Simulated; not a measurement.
A geometry optimisation was started from the structure below. B(Me)3 (intended: SMILES CB(C)C), every atom displaced at random, sigma 0.10 A.

```xyz
13

B      0.1552     0.0518     0.0918
C      1.3615    -0.1758    -0.4926
H      1.8810    -0.9363    -0.3753
H      2.0677     0.6600     0.2803
H      1.7744     0.1905    -1.4358
C     -0.6232    -0.6988     1.5253
H     -1.1707    -1.5762     1.0099
H     -1.1626    -0.1058     1.7705
H      0.2550    -0.9325     1.9901
C     -0.9059     0.6905    -1.0290
H     -2.1348     1.0118    -0.3736
H     -1.0025     0.2189    -1.8020
H     -0.4949     1.6020    -1.1595
```
Charge 0, spin multiplicity 1.

### Question
Does this structure survive relaxation with PBE0/def2-TZVP, restricted as run, and what comes out?

### Answer
After 8 energy evaluations the energy has fallen by 167.0 kcal/mol and the intended bonds are there. Against the start: Newly counted as bonds: C2–H4 (1.34 → 1.10 Å), C10–H11 (1.43 → 1.09 Å). The end point (C1): minimum.

Final geometry:
```xyz
13

B     -0.0008     0.0111     0.0134
C      1.5094    -0.0957    -0.3984
H      1.9570    -1.0618    -0.1468
H      2.0515     0.6424     0.2121
H      1.7226     0.1421    -1.4432
C     -0.5091    -0.6901     1.3218
H     -1.0691    -1.5842     1.0089
H     -1.2284    -0.0819     1.8784
H      0.2777    -1.0299     1.9992
C     -1.0007     0.7999    -0.9048
H     -1.9812     0.9988    -0.4673
H     -1.1589     0.2059    -1.8161
H     -0.5699     1.7434    -1.2571
```

Bonds are judged by distance (1.2 times the sum of covalent radii, 1.32 for bridging hydrogen, 1.5 where pieces are held stiffly; atoms across a flat four-ring of two O, N, S or halogen bridges, and doubly bridged s-block atoms, are not joined).
